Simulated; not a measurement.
A set of 12 reactions (ligand exchange), with CCSD(T)/CBS values in kJ/mol:

| reaction | ΔE |
| --- | --- |
| `O[SiH](F)[SiH2]I` + CH₃OH → `CO[SiH](O)F` + `[SiH3]I` | -126.7 |
| `O[SiH2][SiH](O)S` + `CO[SiH2]S` → `CO[SiH2]S[SiH2]O` + `O[SiH2]S` | -100.5 |
| `BO[SiH]([SiH3])Cl` + `CN[SiH2]F` → `BN(C)[SiH2]F` + `O[SiH]([SiH3])Cl` | -4.4 |
| `COB(N)F` + CH₃OH → `COB(N)OC` + H–F | 20.0 |
| `CC(C)[O][Al]([CH3])[F]` + HCl → `CC(C)[O][Al]([F])[Cl]` + CH₄ | -155.9 |
| `[SiH3][GeH2][Cl]` + `CCBO` → `CCBO[SiH3]` + `[Cl][GeH3]` | -65.6 |
| `OC(O)[SiH3]` + `NB[SeH]` → `[SiH3]NB[SeH]` + `OCO` | -73.6 |
| `[SiH3]OC1=CS1` + `COB(N)O` → `COB(N)O[SiH3]` + `OC1=CS1` | 4.2 |
| `C[N]=[Mo](=[O])([OH])[Cl]` + H–F → `C[N]=[Mo](=[O])([F])[Cl]` + H₂O | -28.2 |
| `O[SiH2][GaH][SiH3]` + H–F → `[F][GaH][SiH3]` + `O[SiH3]` | -88.7 |
| `O[SiH]1CN1` + H–F → `F[SiH]1CN1` + H₂O | -30.8 |
| `C[Se]B1CO1` + `BO` → `BOB1CO1` + `C[SeH]` | -18.9 |

Gas-phase electronic energies from the program, PBE0-D4/def2-TZVP geometries. CCSD(T)/CBS is the MP2 limit (def2-TZVPP, def2-QZVPP) plus CCSD(T) − MP2 in def2-TZVPP, frozen cores. This one scheme is used for every species. Functionals use def2-TZVPP. Elements past krypton have def2 core potentials. For Ga, Ge, I, Mo, Se outer-core shells are correlated without core-valence functions, which leaves a few kJ/mol of doubt a bond. Scalar relativity is left out up to krypton. Each species was taken in one conformer, which may not be the lowest.

(1) Give the mean, mean absolute and largest difference (level minus CCSD(T)/CBS, kJ/mol) for: ωB97X-V, B2PLYP, PBE, r2SCAN, HF/def2-TZVPP, MP2/def2-TZVPP, SCS-MP2/def2-TZVPP, CCSD(T)/def2-TZVPP, HF/def2-QZVPP, MP2/def2-QZVPP, SCS-MP2/def2-QZVPP, HF/CBS(def2), MP2/CBS(def2), CCSD/CBS(def2). (An estimate is asked.)

The largest T1 diagnostic in the set is 0.022, for `C[N]=[Mo](=[O])([OH])[Cl]` (customary mark 0.02).

CCSD(T)/CBS is a level of theory with its own doubt, and the functionals carry their triple-zeta basis error, so these figures describe this set and don't rank the functionals.

Answers

(1) Computed: 
```tsv
level	mean	mean absolute	largest
ωB97X-V	-0.7	4.2	-12.9
B2PLYP	-2.1	5.0	-17.2
PBE	8.0	9.7	23.2
r2SCAN	0.3	4.2	9.5
HF/def2-TZVPP	-10.9	18.4	-35.6
MP2/def2-TZVPP	-2.2	5.0	-9.5
SCS-MP2/def2-TZVPP	-3.9	5.1	-17.5
CCSD(T)/def2-TZVPP	-0.3	1.6	-5.0
HF/def2-QZVPP	-11.9	19.5	-38.0
MP2/def2-QZVPP	-2.4	4.6	-10.3
SCS-MP2/def2-QZVPP	-4.1	5.1	-15.9
HF/CBS(def2)	-12.0	19.6	-38.3
MP2/CBS(def2)	-1.9	4.2	-10.9
CCSD/CBS(def2)	-1.3	2.6	-5.2
```

Wall times of runs on species here (2 to 17 atoms): PBE0-D4/def2-TZVPP single point (43 runs), 0.15 to 31 s each on 2 to 8 threads, plus one NVIDIA H100 GPU for 4 of the runs; wB97X-V/def2-TZVPP single point (43 runs), 0.4 to 39 s each on 2 to 8 threads, plus one NVIDIA H100 GPU for 4 of the runs; PBE0-D4/def2-TZVP relaxation (43 runs), 0.65 s to 3.7 min each on 2 to 8 threads, plus one NVIDIA H100 GPU for 6 of the runs; PBE0-D4/def2-TZVP vibrational analysis (30 runs), 0.8 s to 6.1 min each on 2 to 8 threads, plus one NVIDIA H100 GPU for one of the runs. They ran on various AMD EPYC, Arm Neoverse and Intel Xeon processors (where recorded). Some hosts and some GPUs were shared with other jobs. The program was a development build.
